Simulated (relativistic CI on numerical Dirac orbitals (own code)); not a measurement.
Calculated at this level of theory: Dirac-Coulomb-Breit CI, orbitals from a KLI potential per configuration, model QED, unscaled Slater integrals (own radial code, finite nucleus).

CI space (outside the closed core [Kr] 4d10 4f14): 5s²5p⁶5d, 5s²5p⁶5f, 5s²5p⁵5d², 5s²5p⁶5g, 5s²5p⁵5d5f, 5s²5p⁶6s, 5s5p⁶5d², 5s²5p⁵5d5g, 5s²5p⁶6p, 5s5p⁶5d5f, 5s²5p⁶6d, 5s²5p⁵5d6s, 5s5p⁶5d5g, 5s²5p⁶6f, 5s²5p⁵5d6p, 5s²5p⁶7s, 5s²5p⁶6g, 5s²5p⁶7p, 5s5p⁶5f6s, 5p⁶5d³, 5p⁵5d⁴, 5p⁵5d³5f, 5p⁶5d5f², 5p⁶5f³, 5p⁵5d²5f², 5p⁶5f²5g, 5p⁵5d5f³, 5p⁶5f²6s, 5s5p⁶5f², 5s5p⁵5f³. Double excitations out of closed p, d and f shells are left out; levels of such configurations are missing from the list, as are those of other unlisted configurations, and high levels can miss mixing partners. These lack a partner that the ground configuration has and come out too high: 5s²5p⁵5d5g, 5s²5p⁵5d6s, 5s²5p⁵5d6p, 5s²5p⁶6p, 5s²5p⁶6d.

At this charge energies of transitions that change n are usually good to better than 1 %, and those within a shell (Δn = 0) to a few per cent.

Outline of the computed level scheme of Ds XLII. Lowest level of each configuration: 5s²5p⁶5d ²D3/2 at 0.000 eV; 5s²5p⁵5d² ⁴D°3/2 at 157.048 eV; 5s²5p⁶5f ²F°5/2 at 251.130 eV; 5s²5p⁶6s ²S1/2 at 323.060 eV; 5s²5p⁶6p ²P°1/2 at 377.632 eV; 5s²5p⁵5d5f ⁴G5/2 at 390.284 eV.

Some strong electric-dipole decays among the lowest 45 levels: 5s²5p⁵5d² ²P°1/2 → 5s²5p⁶5d ²D3/2 (6.5e+12 s⁻¹); 5s²5p⁶5f ²F°5/2 → 5s²5p⁶5d ²D3/2 (3.6e+12 s⁻¹); 5s²5p⁶6p ²P°1/2 → 5s²5p⁶5d ²D3/2 (2.8e+12 s⁻¹); 5s²5p⁵5d² ²D°5/2 → 5s²5p⁶5d ²D5/2 (2.7e+12 s⁻¹); 5s²5p⁶5f ²F°7/2 → 5s²5p⁶5d ²D5/2 (2.3e+12 s⁻¹); 5s²5p⁵5d² ²P°1/2 → 5s²5p⁶5d ²D3/2 (2.3e+12 s⁻¹); 5s²5p⁵5d² ⁴G°5/2 → 5s²5p⁶5d ²D3/2 (2.3e+12 s⁻¹); 5s²5p⁵5d² ²P°3/2 → 5s²5p⁶5d ²D5/2 (2.0e+12 s⁻¹).

LS names give the leading component of a level, which can be under half, so a name can repeat, a term be missing and a line seem to break the LS rules.

The calculation behind this took 14 s on one thread of Arm Neoverse V1. The host was shared with other jobs.
